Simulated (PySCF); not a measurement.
Geometry:
```csv
atom,x (Å),y (Å),z (Å)
C1,2.030,-0.571,0.220
C2,0.848,-0.585,-0.366
F3,0.370,-1.763,-0.851
C4,-0.103,0.535,-0.561
Si5,-1.701,0.305,0.461
F6,-2.575,1.632,0.183
H7,2.618,-1.465,0.313
H8,2.435,0.340,0.617
H9,0.389,1.470,-0.298
H10,-0.372,0.585,-1.619
H11,-2.516,-0.798,-0.013
H12,-1.422,0.314,1.889
```

Gas phase, a single conformation, non-relativistic Hamiltonian, averaged over atoms made equivalent by symmetry, fast rotation or ring inversion. Coordinates at the GFN2-xTB level; NMR shieldings at PBE0/pcSseg-1/GIAO; PySCF 2.14.0 with density-fitted response routines.

Referencing at the same level of theory: 13C (σref 186.93), 1H (σref 31.72), 29Si (σref 349.16) against TMS; 19F (σref 170.95) vs CFCl3.

```
  atoms  nucleus  count  Hirshfeld charge  δ (ppm)
     F3      19F      1             -0.09    -82.7
     C1      13C      1             -0.14        ?
    Si5     29Si      1              0.44      7.1
     H7       1H      1              0.05     4.75
     C2      13C      1              0.09    172.9
H11/H12       1H      2             -0.07     5.24
     F6      19F      1             -0.21   -222.0
     C4      13C      1             -0.16     25.9
 H9/H10       1H      2              0.06        ?
     H8       1H      1              0.05        ?
```

Complete the table.

## Answers


- C1: 95.4 ppm, terminal =CH2 carbon
- H8: 4.42 ppm, hydrogen on a terminal =CH2 carbon; attached to an sp2 carbon and in the plane of the double bond
- H9/H10: 2.32 ppm, hydrogen on an allylic sp3 CH2 bonded to Si; allylic position

Shifts are as computed. Against solution values, carbons near 30 ppm lie about +3 ppm off and those near 130 ppm about +5 ppm. Of 1211 compounds with measured shifts, 218 miss one by over three times the rms of a fit or turn the order of signals round; such compounds aren't used in these exercises. Unscaled 19F shifts against computed CFCl3 carry errors that often reach 10 to 50 ppm.

Run time: the PBE0/pcSseg-1 NMR shielding run behind this (12 atoms in its input) needed 19 s (wall time) on one thread of Intel Xeon at 2.7 GHz, with a peak memory of 0.68 GiB. The host was shared, so the time is rough.
